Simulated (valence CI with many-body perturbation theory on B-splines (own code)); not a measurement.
## Energy levels of Ds²⁸⁺

Calculated by relativistic CI+MBPT: four valence electrons over a frozen Dirac-Fock core [Xe] 4f14 5d10, a basis of 7 s, 7 p, 7 d, 7 f, 4 g, 2 h functions for each j, with the one-electron correlation potential Σ1 (screened to all orders), the two-electron term Σ2, the three-electron term Σ3, Breit, model QED; selected single and double excitations, second order for the rest, scaled by the run's own slope (own B-spline code, finite nucleus).

The last digits are not significant, and no measured levels were compared; by estimate large intervals hold to a few tenths of a per cent, small ones and those within an open d or f shell to about a per cent. The start configuration was taken from a lighter ion of the sequence.

Levels 46 to 90 of 196, with energies above the lowest level, (5f5/2^4) J=4. "Leading %" is the weight of the configuration and term that name the level; weights of strongly mixed levels are sums over their largest components and can fall short. In the jj column 3d3/2^4 stands for four electrons in 3d with j = 3/2. Lifetimes count E1, E2, E3, M1 and M2 decay at the calculated energies, and are blank where another channel may lead or the interval is too uncertain; long ones can be off by a factor of two.

| No. | Configuration | Term | J | E (eV) | Leading % | Lifetime | Leading jj | g |
| --- | --- | --- | --- | --- | --- | --- | --- | --- |
| 46 | 5f⁴ | ⁵G | 5 | 14.348 | 24 | 76.3 μs | 5f5/2^3 5f7/2 (58 %) | 1.151 |
| 47 | 5f³6s | ³L° | 7 | 14.363 | 51 | 99.7 μs | 5f5/2^2 5f7/2 6s (97 %) | 0.954 |
| 48 | 5f⁴ | ⁵D | 2 | 14.566 | 37 | 47.6 μs | 5f5/2^3 5f7/2 (55 %) | 1.317 |
| 49 | 5f³6s | ⁵D° | 1 | 14.582 | 40 | 15.5 μs | 5f5/2^2 5f7/2 6s (98 %) | 1.300 |
| 50 | 5f⁴ | ⁵D | 3 | 14.633 | 27 | 102 μs | 5f5/2^3 5f7/2 (64 %) | 1.178 |
| 51 | 5f⁴ | ³M | 8 | 14.765 | 39 | 293 μs | 5f5/2^2 5f7/2^2 (91 %) | 1.071 |
| 52 | 5f³6s | ³H° | 6 | 14.770 | 41 | 60.9 μs | 5f5/2^2 5f7/2 6s (91 %) | 1.141 |
| 53 | 5f³6s | ³H° | 5 | 14.809 | 32 | 28.8 μs | 5f5/2^2 5f7/2 6s (87 %) | 1.085 |
| 54 | 5f⁴ | ³H | 4 | 14.982 | 29 | 59.0 μs | 5f5/2^2 5f7/2^2 (93 %) | 1.006 |
| 55 | 5f³6s | ³G° | 3 | 15.219 | 48 | 14.2 μs | 5f5/2^2 5f7/2 6s (97 %) | 1.039 |
| 56 | 5f⁴ | ³I | 5 | 15.302 | 22 | 91.4 μs | 5f5/2^2 5f7/2^2 (86 %) | 1.064 |
| 57 | 5f⁴ | ⁵F | 2 | 15.360 | 48 | 81.7 μs | 5f5/2^2 5f7/2^2 (92 %) | 0.989 |
| 58 | 5f⁴ | ³G | 3 | 15.468 | 46 | 41.1 μs | 5f5/2^2 5f7/2^2 (95 %) | 0.961 |
| 59 | 5f³6s | ³D° | 1 | 15.854 | 62 | 2.43 μs | 5f5/2^2 5f7/2 6s (92 %) | 0.786 |
| 60 | 5f³6s | ¹D° | 2 | 15.923 | 34 | 5.57 μs | 5f5/2^2 5f7/2 6s (84 %) | 0.998 |
| 61 | 5f⁴ | ³P | 1 | 15.947 | 62 | 28.1 μs | 5f5/2^2 5f7/2^2 (96 %) | 1.020 |
| 62 | 5f³6s | ³I° | 5 | 15.975 | 30 | 33.3 μs | 5f5/2^2 5f7/2 6s (83 %) | 1.064 |
| 63 | 5f⁴ | ⁵S | 2 | 16.282 | 30 | 73.4 μs | 5f5/2^2 5f7/2^2 (79 %) | 1.282 |
| 64 | 5f⁴ | ³M | 9 | 16.517 | 72 | 348 μs | 5f5/2^2 5f7/2^2 (100 %) | 1.037 |
| 65 | 5f⁴ | ³F | 4 | 16.604 | 42 | 39.2 μs | 5f5/2^2 5f7/2^2 (90 %) | 1.188 |
| 66 | 5f³6s | ³H° | 4 | 16.645 | 44 | 17.5 μs | 5f5/2^2 5f7/2 6s (89 %) | 0.959 |
| 67 | 5f²6s² | ³P | 0 | 16.670 | 57 | 17.0 μs | 5f5/2^2 6s^2 (73 %) |  |
| 68 | 5f⁴ | ³L | 8 | 16.675 | 62 | 475 μs | 5f5/2^2 5f7/2^2 (97 %) | 1.013 |
| 69 | 5f⁴ | ³H | 5 | 16.928 | 35 | 17.9 μs | 5f5/2^2 5f7/2^2 (64 %) | 1.058 |
| 70 | 5f⁴ | ³P | 0 | 16.945 | 70 | 505 μs | 5f5/2^2 5f7/2^2 (85 %) |  |
| 71 | 5f²6s² | ³H | 5 | 17.113 | 64 | 57.8 μs | 5f5/2 5f7/2 6s^2 (64 %) | 1.054 |
| 72 | 5f³6s | ⁵I° | 7 | 17.128 | 45 | 77.9 μs | 5f5/2 5f7/2^2 6s (80 %) | 1.096 |
| 73 | 5f⁴ | ³F | 2 | 17.156 | 41 | 9.79 μs | 5f5/2^2 5f7/2^2 (94 %) | 0.741 |
| 74 | 5f⁴ | ³I | 6 | 17.225 | 53 | 85.6 μs | 5f5/2^2 5f7/2^2 (95 %) | 1.040 |
| 75 | 5f²6s² | ³F | 3 | 17.541 | 28 | 38.7 μs | 5f5/2^2 5f7/2^2 (64 %) | 1.114 |
| 76 | 5f²6s² | ¹G | 4 | 17.544 | 19 | 9.02 μs | 5f5/2^2 5f7/2^2 (50 %) | 1.068 |
| 77 | 5f⁴ | ³I | 7 | 17.872 | 42 | 207 μs | 5f5/2^2 5f7/2^2 (94 %) | 1.050 |
| 78 | 5f³6s | ³I° | 6 | 17.958 | 40 | 55.8 μs | 5f5/2 5f7/2^2 6s (91 %) | 1.017 |
| 79 | 5f⁴ | ³H | 6 | 18.150 | 34 | 96.0 μs | 5f5/2^2 5f7/2^2 (82 %) | 1.066 |
| 80 | 5f²6s² | ³F | 3 | 18.309 | 60 | 16.7 μs | 5f5/2 5f7/2 6s^2 (60 %) | 1.103 |
| 81 | 5f²6s² | ³F | 4 | 18.567 | 21 | 10.6 μs | 5f5/2 5f7/2 6s^2 (50 %) | 1.039 |
| 82 | 5f³6s | ³H° | 5 | 18.577 | 43 | 19.1 μs | 5f5/2 5f7/2^2 6s (93 %) | 1.154 |
| 83 | 5f³6s | ⁵F° | 4 | 18.737 | 35 | 30.6 μs | 5f5/2 5f7/2^2 6s (81 %) | 1.202 |
| 84 | 5f⁴ | ³M | 10 | 18.800 | 52 | 17.5 ms | 5f5/2^2 5f7/2^2 (94 %) | 1.049 |
| 85 | 5f⁴ | ³H | 4 | 18.857 | 40 | 14.0 μs | 5f5/2^2 5f7/2^2 (96 %) | 1.099 |
| 86 | 5f³6s | ⁵I° | 8 | 18.897 | 50 | 19.7 μs | 5f5/2 5f7/2^2 6s (71 %) | 1.128 |
| 87 | 5f⁴ | ³K | 6 | 19.126 | 35 | 15.8 μs | 5f5/2^2 5f7/2^2 (88 %) | 1.089 |
| 88 | 5f³6s | ⁵D° | 4 | 19.432 | 52 | 35.7 μs | 5f5/2 5f7/2^2 6s (57 %) | 1.298 |
| 89 | 5f³6s | ³H° | 6 | 19.471 | 48 | 16.1 μs | 5f5/2 5f7/2^2 6s (94 %) | 1.130 |
| 90 | 5f⁴ | ³I | 5 | 19.547 | 36 | 9.85 μs | 5f5/2^2 5f7/2^2 (70 %) | 1.013 |

Where two levels of one J and parity lie close, their mixing, g and order are uncertain.

The calculation behind this took 3 min of wall time on one thread of Intel Xeon at 2.3 GHz. The host was shared, so the time is rough.
